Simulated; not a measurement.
Values are calculated unless marked as measured or tabulated.
Ionisation of neutral plutonium, [Rn] 5f6 7s2, to Pu+, [Rn] 5f6 7s1, under several functionals. Dirac Kohn-Sham, spin-unpolarised, spherical densities, finite nucleus; open shells are shared between the two j in proportion to 2j + 1; a radial shooting solver on a logarithmic mesh with Libxc functionals.

functional,E(Pu) (hartree),Exc (hartree),IE (eV),-e(HOMO) (eV),<r> HOMO (bohr),IE error (eV)
"LDA (Slater exchange, VWN5 correlation)",-29655.0179,-483.3683,6.576,1.641,1.487,+0.551
Wu-Cohen GGA,-29667.9334,-496.3920,6.353,1.485,1.488,+0.327
SOGGA,-29661.7379,-490.1413,6.252,1.426,1.486,+0.226
HCTH/407,-29684.7351,-513.6743,6.276,1.905,1.453,+0.250
PW91,-29672.0263,-500.5215,6.381,1.520,1.487,+0.356
revPBE,-29670.1923,-498.6690,6.244,1.449,1.485,+0.219
XLYP,-29672.3840,-500.8654,6.320,1.287,1.495,+0.294

NIST Atomic Spectra Database: 6.026 eV (measured). Closest: revPBE. The Delta-SCF values span 0.33 eV, the total energies 29.72 hartree. The highest occupied level is 5f7/2. Spin polarisation and multiplet splitting are left out, so open shells lie too high by an amount that depends on their filling. Sharing an open shell by 2j + 1 raises it above the true ground level by a part of the spin-orbit splitting, which enters the differences from NIST.

Beside tabulated values, note that spin-unpolarised runs miss the spin-polarisation part of the exchange energy of open shells.

Timing: 14 timed runs behind this needed 0.18 to 0.2 s of wall time each (median 0.19 s), on one thread (processor not recorded).
